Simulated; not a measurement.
Values are calculated unless marked as measured or tabulated.
Ta2+, 71 electrons, occupied as [Xe] 4f14 5d3. Code: a radial shooting solver on a logarithmic mesh with Libxc functionals. Model: Dirac Kohn-Sham, PBE, spin-unpolarised, spherical densities, finite nucleus; open shells are shared between the two j in proportion to 2j + 1; Fermi nuclear charge, rms radius 5.3507 fm.

Unscreened Slater integrals over Kohn-Sham orbitals (eV). Large and small components are both included. Empty in this configuration: 6s1/2.

\begin{tabular}{lr}
integral & value \\ \hline
F0(5d5/2,5d5/2) & 12.257 \\
F2(5d5/2,5d5/2) & 6.2706 \\
F4(5d5/2,5d5/2) & 4.0945 \\
F0(5d5/2,5d3/2) & 12.442 \\
F2(5d5/2,5d3/2) & 6.3617 \\
G2(5d5/2,5d3/2) & 6.3564 \\
G4(5d5/2,5d3/2) & 4.1520 \\
F0(5d5/2,4f7/2) & 16.001 \\
F2(5d5/2,4f7/2) & 3.5101 \\
F4(5d5/2,4f7/2) & 1.6291 \\
G1(5d5/2,4f7/2) & 1.4286 \\
G3(5d5/2,4f7/2) & 1.1944 \\
G5(5d5/2,4f7/2) & 0.91783 \\
F0(5d5/2,4f5/2) & 16.025 \\
F2(5d5/2,4f5/2) & 3.4516 \\
F4(5d5/2,4f5/2) & 1.5895 \\
G1(5d5/2,4f5/2) & 1.3607 \\
G3(5d5/2,4f5/2) & 1.1501 \\
G5(5d5/2,4f5/2) & 0.88651 \\
F0(5d5/2,6s1/2) & 9.6197 \\
G2(5d5/2,6s1/2) & 2.9999 \\
F0(5d3/2,5d3/2) & 12.636 \\
F2(5d3/2,5d3/2) & 6.4659 \\
F0(5d3/2,4f7/2) & 16.453 \\
F2(5d3/2,4f7/2) & 3.7299 \\
G3(5d3/2,4f7/2) & 1.3003 \\
G5(5d3/2,4f7/2) & 0.99628 \\
F0(5d3/2,4f5/2) & 16.478 \\
F2(5d3/2,4f5/2) & 3.6690 \\
G1(5d3/2,4f5/2) & 1.5010 \\
G3(5d3/2,4f5/2) & 1.2551 \\
F0(5d3/2,6s1/2) & 9.6932 \\
G2(5d3/2,6s1/2) & 2.8489 \\
F0(4f7/2,4f7/2) & 39.161 \\
F2(4f7/2,4f7/2) & 18.718 \\
F4(4f7/2,4f7/2) & 11.766 \\
F6(4f7/2,4f7/2) & 8.4711 \\
F0(4f7/2,4f5/2) & 39.478 \\
F2(4f7/2,4f5/2) & 18.879 \\
F4(4f7/2,4f5/2) & 11.869 \\
G2(4f7/2,4f5/2) & 18.810 \\
G4(4f7/2,4f5/2) & 11.828 \\
G6(4f7/2,4f5/2) & 8.5172 \\
F0(4f7/2,6s1/2) & 11.053 \\
G3(4f7/2,6s1/2) & 0.37313 \\
F0(4f5/2,4f5/2) & 39.800 \\
F2(4f5/2,4f5/2) & 19.046 \\
F4(4f5/2,4f5/2) & 11.977 \\
F0(4f5/2,6s1/2) & 11.064 \\
G3(4f5/2,6s1/2) & 0.36508 \\
F0(6s1/2,6s1/2) & 8.4563 \\
\end{tabular}

The calculation behind this took 0.18 s of wall time on one thread (processor not recorded).
